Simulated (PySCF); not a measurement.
PySCF was given this input:
```python
from pyscf import gto, scf, dft, solvent

mol = gto.Mole()
mol.atom = '''
    C    -2.63252415   -0.40098865   -0.66022730
    S    -1.41468916    0.94467016   -0.86020306
    Si    0.30727917    0.05606318    0.07300453
    Cl    0.79985227   -1.66801084   -0.86595570
    Cl    1.81127530    1.38000439   -0.04544998
    Cl   -0.09652998   -0.39188737    2.00511016
    H    -3.55543297   -0.04302714   -1.10267326
    H    -2.77860150   -0.60623779    0.39485521
    H    -2.28586159   -1.28621496   -1.18260891
'''
mol.basis = '6-31g'
mol.verbose = 4
mol.build()

mf = dft.RKS(mol)
mf.xc = 'b3lyp'
mf = mf.PCM()
mf.with_solvent.method = 'COSMO'
mf.with_solvent.eps = 2.3741
mf.kernel()
```

### Question
What does this run give for the number of basis functions, nuclear repulsion energy, Mulliken (on the basis functions themselves) charges in atom order?

### Answer

| Quantity | Result |
|---|---|
| number of basis functions | 80 |
| nuclear repulsion energy | 637.3389 Eh |
| Mulliken (on the basis functions themselves) charges in atom order | C1 -0.67, S2 0.04, Si3 0.41, Cl4 -0.15, Cl5 -0.14, Cl6 -0.15, H7 0.22, H8 0.22, H9 0.22 |
